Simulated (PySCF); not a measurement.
# Highest orbital energy against ionisation energy along group 16

Calculated with PySCF 2.14, no spin-orbit coupling. Each cell gives −ε(HOMO) / ΔSCF in eV; NIST values include spin-orbit coupling, (s) semi-empirical, (t) theoretical.

```json
{"species": "O²⁺ (aug-cc-pVQZ with one added diffuse shell each of s, p, d, f, g type, non-relativistic)", "UHF": "55.792 / 54.608", "LDA": "44.988 / 55.418", "PBE": "45.061 / 55.266", "PBE0": "47.896 / 55.301", "r2SCAN": "46.126 / 55.598", "NIST (lowest levels)": "54.936 (s)"}
{"species": "S²⁺ (aug-cc-pV(Q+d)Z with one added diffuse shell each of s, p, d, f, g type, non-relativistic)", "UHF": "34.729 / 34.160", "LDA": "28.871 / 34.885", "PBE": "28.959 / 34.838", "PBE0": "30.585 / 34.879", "r2SCAN": "29.492 / 35.031", "NIST (lowest levels)": "34.86 ± 0.04 (s)"}
{"species": "Se²⁺ (aug-cc-pVQZ-PP with one added diffuse shell each of s, p, d, f, g type with ECP10MDF, ECP)", "UHF": "31.448 / 30.996", "LDA": "26.229 / 31.641", "PBE": "26.204 / 31.466", "PBE0": "27.704 / 31.553", "r2SCAN": "26.765 / 31.780", "NIST (lowest levels)": "31.697 ± 0.019"}
{"species": "Te²⁺ (aug-cc-pVQZ-PP with one added diffuse shell each of s, p, d, f, g type with ECP28MDF, ECP)", "UHF": "27.352 / 26.970", "LDA": "23.062 / 27.709", "PBE": "22.979 / 27.490", "PBE0": "24.265 / 27.560", "r2SCAN": "23.430 / 27.704", "NIST (lowest levels)": "27.84 ± 0.04"}
{"species": "Po²⁺ (aug-cc-pVQZ-PP with one added diffuse shell each of s, p, d, f, g type with ECP60MDF, ECP)", "UHF": "25.957 / 25.603", "LDA": "21.940 / 26.360", "PBE": "21.820 / 26.116", "PBE0": "23.045 / 26.182", "r2SCAN": "22.234 / 26.272", "NIST (lowest levels)": "27.3 ± 0.7 (s)"}
```

**Question.** How far is −ε(HOMO) from ΔSCF on average for each method, and why?

**Answer.** UHF 0.59 eV; LDA -6.18 eV; PBE -6.03 eV; PBE0 -4.40 eV; r2SCAN -5.67 eV. Hartree-Fock orbital energies lack relaxation and so exceed the ΔSCF value; semilocal functionals have convex E(N) from self-interaction, so their HOMO lies far too high; exact exchange moves hybrids part of the way back.
